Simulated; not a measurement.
Trial structure: [BH3N]+ (intended: bonds B1–N2, B1–H3, N2–H4, N2–H5), every atom displaced at random, sigma 0.30 A.

```xyz
5

B      0.8394     0.2486    -0.3383
N     -0.2659    -0.0644     0.2355
H      1.5807    -0.4601     0.1431
H     -0.9282     1.0010    -0.0974
H     -1.2261    -0.7251     0.0572
```
Charge +1, spin multiplicity 1.

Method: frozen-core MP2/def2-TZVP, restricted.

After 8 energy evaluations the energy has fallen by 382.6 kJ/mol and the intended bonds are there. Against the start: Newly counted as bonds: N2–H4 (1.30 → 1.02 Å). The end point (C2v): minimum.

Final geometry:
Distances (Å): B1–N2 1.318, B1–H3 1.170, N2–H4 1.021, N2–H5 1.021; angles (°): N2–B1–H3 180.0, B1–N2–H4 123.1, B1–N2–H5 123.1, H4–N2–H5 113.8.

Bonds are judged by distance (1.2 times the sum of covalent radii, 1.32 for bridging hydrogen, 1.5 where pieces are held stiffly; atoms across a flat four-ring of two O, N, S or halogen bridges, and doubly bridged s-block atoms, are not joined).
